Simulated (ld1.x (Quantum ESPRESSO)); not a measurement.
Cm (Z = 96): PAW pseudisation with LDA (PZ), scalar-relativistic reference atom.

```
Element                 : Cm (Z = 96)
Generator               : ld1.x (Quantum ESPRESSO) 7.5
Type                    : PAW
Functional              : LDA (PZ)
Relativity              : scalar-relativistic
Frozen core             : [Xe] 4f14 5d10
Valence charge          : 18
Reference configuration : 5f7 6s2 6p6 6d1 7s2 7p0
Partial waves           : 6s (bound): rcut 1.75, rcutus 1.85 bohr; 7s (bound): rcut 1.75, rcutus 1.85 bohr; 6p (bound): rcut 2.60, rcutus 3.40 bohr; 7p (bound, empty): rcut 2.60, rcutus 3.40 bohr; 6d (bound): rcut 2.55, rcutus 2.85 bohr; 6d channel at 0.9 Ry: rcut 2.55, rcutus 2.85 bohr; 5f (bound): rcut 1.05, rcutus 1.15 bohr; 5f channel at 0.25 Ry: rcut 1.05, rcutus 1.15 bohr
Local potential         : all-electron potential smoothed inside 2.45 bohr (lloc = -1)
Core correction         : a·sin(br)/r model core, default radius (ld1.x builds one for every PAW set, though the input has nlcc=.false.)
Augmentation charge     : BESSEL, radius 0.90 bohr
```

All-electron outer shells of the reference configuration (LDA (PZ), scalar-relativistic, ld1.x):

```json
{"shell": "5p", "level (eV)": "-247.42", "outermost node (bohr)": "0.38", "outermost maximum (bohr)": "0.65"}
{"shell": "5d", "level (eV)": "-121.03", "outermost node (bohr)": "0.40", "outermost maximum (bohr)": "0.73"}
{"shell": "6s", "level (eV)": "-56.28", "outermost node (bohr)": "0.71", "outermost maximum (bohr)": "1.23"}
{"shell": "6p", "level (eV)": "-26.10", "outermost node (bohr)": "0.82", "outermost maximum (bohr)": "1.49"}
{"shell": "5f", "level (eV)": "-6.92", "outermost node (bohr)": "0.40", "outermost maximum (bohr)": "0.91"}
{"shell": "7s", "level (eV)": "-4.71", "outermost node (bohr)": "1.60", "outermost maximum (bohr)": "3.23"}
{"shell": "6d", "level (eV)": "-2.18", "outermost node (bohr)": "0.98", "outermost maximum (bohr)": "2.25"}
{"shell": "7p", "level (eV)": "-1.18", "outermost node (bohr)": "2.06", "outermost maximum (bohr)": "4.76"}
```

Q: Is the overlap operator S = 1 + Σ q|β⟩⟨β| positive definite (Bessel basis up to 400 Ry)?

A: No: its lowest eigenvalue is -6.431, in the d channel, so the generalised eigenproblem breaks down once the basis is large enough.

Test run stopped at test 1 of 9 (negative rho).

The ghost test of this file was not conclusive. Its overlap operator is not positive definite in a basis up to 400 Ry (lowest eigenvalue s -6.40, p -0.59, d -6.43), so the file is unfit for use: the generalised eigenproblem breaks down once the basis is large enough, and its test numbers describe a broken file.

The calculation behind this needed 3.3 s of wall time on one thread (processor not recorded).
